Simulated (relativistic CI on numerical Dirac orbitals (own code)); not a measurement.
## Electric-dipole lines of Rg55+

Method of calculation: Dirac-Coulomb-Breit CI, KLI orbitals optimised for each configuration, model QED (radiative potential, 1s self-energy scaled to tabulated hydrogen-like ionisation energies up to Z = 110 and extrapolated), unscaled Slater integrals (own radial code, finite nucleus).

Configurations in the expansion (outside the closed core [Ar] 3d10): 4s2 4p6 4d10 4f10, 4s2 4p6 4d9 4f11, 4s2 4p6 4d8 4f12, 4s2 4p6 4d10 4f9 5s, 4s2 4p5 4d10 4f11, 4s2 4p6 4d10 4f8 5s2, 4s2 4p6 4d10 4f9 5p, 4s2 4p6 4d10 4f8 5s 5p, 4s2 4p6 4d9 4f10 5s, 4s2 4p4 4d10 4f12, 4s 4p6 4d10 4f11, 4s2 4p5 4d9 4f12, 4p6 4d10 4f12, 4s 4p6 4d9 4f12, 4p6 4d10 4f11 5s, 4p6 4d10 4f11 5p, 4p6 4d10 4f10 5s2. Levels of other configurations are missing.

```tsv
λ vac (Å)	Lower	Upper	A (s⁻¹)	log gf	S velocity/length
23.378	4s2 4p6 4d10 4f10 5I_8 [1]	4s2 4p6 4d9 4f11 5H°_7 [150]	8.29e+12	1.01	0.85
23.570	4s2 4p6 4d10 4f10 5I_7 [8]	4s2 4p6 4d9 4f11 5H°_6 [274]	3.68e+12	0.60	0.87
23.570	4s2 4p6 4d10 4f10 3G_5 [2]	4s2 4p6 4d9 4f11 3F°_4 [161]	2.85e+12	0.33	0.92
23.573	4s2 4p6 4d10 4f10 3H_6 [4]	4s2 4p6 4d9 4f11 3G°_5 [186]	2.96e+12	0.43	0.88
23.580	4s2 4p6 4d10 4f10 3H_6 [4]	4s2 4p6 4d9 4f11 3G°_5 [185]	4.14e+12	0.58	0.90
23.594	4s2 4p6 4d10 4f10 5I_8 [10]	4s2 4p6 4d9 4f11 3I°_7 [288]	5.21e+12	0.81	0.84
23.625	4s2 4p6 4d10 4f10 5G_6 [13]	4s2 4p6 4d9 4f11 5F°_5 [302]	6.64e+12	0.79	0.89
23.790	4s2 4p6 4d10 4f10 3L_9 [14]	4s2 4p6 4d9 4f11 3K°_8 [293]	4.54e+12	0.82	0.82
23.823	4s2 4p6 4d10 4f10 3F_4 [5]	4s2 4p6 4d9 4f11 3D°_3 [167]	3.67e+12	0.34	0.91
23.952	4s2 4p6 4d10 4f10 3G_5 [2]	4s2 4p6 4d9 4f11 3F°_4 [145]	3.78e+12	0.47	0.88
23.975	4s2 4p6 4d10 4f10 3F_4 [6]	4s2 4p6 4d9 4f11 3F°_4 [161]	2.69e+12	0.32	1.03
23.992	4s2 4p6 4d10 4f10 3G_5 [2]	4s2 4p6 4d9 4f11 3G°_5 [143]	1.66e+12	0.20	1.00
24.015	4s2 4p6 4d10 4f10 3M_10 [20]	4s2 4p6 4d9 4f11 3L°_9 [289]	3.76e+12	0.79	0.81
24.073	4s2 4p6 4d10 4f10 3G_5 [2]	4s2 4p6 4d9 4f11 3G°_5 [142]	1.81e+12	0.24	0.98
24.145	4s2 4p6 4d10 4f10 3D_2 [3]	4s2 4p6 4d9 4f11 3P°_1 [140]	5.04e+12	0.12	0.94
24.220	4s2 4p6 4d10 4f10 3H_6 [4]	4s2 4p6 4d9 4f11 3H°_6 [146]	4.22e+12	0.68	1.00
24.401	4s2 4p6 4d10 4f10 5I_8 [1]	4s2 4p6 4d9 4f11 5I°_8 [127]	4.41e+12	0.83	0.99
24.648	4s2 4p6 4d10 4f10 3M_10 [20]	4s2 4p6 4d9 4f11 3M°_10 [239]	2.63e+12	0.70	0.95
24.748	4s2 4p6 4d10 4f10 3D_2 [3]	4s2 4p6 4d9 4f11 3F°_3 [131]	2.65e+12	0.23	1.03
25.306	4s2 4p6 4d10 4f10 3G_5 [2]	4s2 4p6 4d9 4f11 3H°_6 [116]	9.96e+11	0.09	1.10
```

Terms are leading LS components. Brackets give the number of a level in order of energy, since labels repeat. The list gives strong lines, with weight on those to low levels, among the lowest 400 of 9932 levels, so that lines to higher ones, which can be the strongest, are missing. Levels whose partners in the same complex of configurations lie outside the list can be far off, and so can their lines. Rates are taken at the computed energies, electric ones in the length gauge. A velocity-to-length ratio far from 1 marks an uncertain rate.

At this charge energies of transitions that change n are usually good to better than 1 %, and those within a shell (Δn = 0) to a few per cent.

LS names give the leading component of a level, which can be under half, so a name can repeat, a term be missing and a line seem to break the LS rules.

The run behind this took 14 s of wall time on one thread (processor not recorded).
